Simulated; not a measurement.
Correlation energies from several functionals, in hartree. Species: Al+ [Ne] 3s2; Ac+ [Rn] 7s2; Sn35+ [Ne] 3s2 3p3; Cr [Ar] 3d5 4s1; Mo+ [Kr] 4d5. Method: non-relativistic Kohn-Sham, LDA (Slater exchange, Perdew-Wang correlation), spin-polarised, spherical densities, point nucleus; computed with a radial shooting solver on a logarithmic mesh with Libxc functionals. Every spin shell is full or empty, so the densities are truly spherical. Functionals are evaluated on that one density, not self-consistently.

| functional | Al+ | Ac+ | Sn35+ | Cr | Mo+ |
|---|---|---|---|---|---|
| PW92 | -0.93042 | -9.2526 | -1.7544 | -1.9370 | -3.7975 |
| VWN5 | -0.93481 | -9.2888 | -1.7608 | -1.9468 | -3.8152 |
| PZ | -0.92800 | -9.2642 | -1.7485 | -1.9269 | -3.7902 |
| Wigner | -0.61590 | -4.7475 | -0.75404 | -1.1090 | -2.0750 |
| Chachiyo | -0.91308 | -9.1554 | -1.7308 | -1.9002 | -3.7415 |
| PBEsol | -0.50001 | -6.1117 | -0.77795 | -1.1354 | -2.3570 |
| LYP | -0.48179 | -4.7862 | -0.75126 | -1.0085 | -1.9985 |
| P86 | -0.47979 | -6.1489 | -0.95954 | -1.1160 | -2.3480 |
| PW91 | -0.46531 | -5.8590 | -0.78005 | -1.0730 | -2.2453 |
| OP (B88) | -0.46337 | -4.6909 | -0.71995 | -0.96771 | -1.9310 |
| revTPSS | -0.43950 | -5.5072 | -0.66497 | -1.0016 | -2.0977 |
| SCAN | -0.42628 | -5.5129 | -0.67222 | -0.99240 | -2.0721 |
| r2SCAN | -0.42978 | -5.5333 | -0.67891 | -1.0012 | -2.0869 |
| Tao-Mo | -0.38208 | -5.3448 | -0.60713 | -0.92340 | -1.9904 |

Timing: 5 timed runs behind this took 0.12 to 0.35 s of wall time each (median 0.19 s), on one thread (processor not recorded).
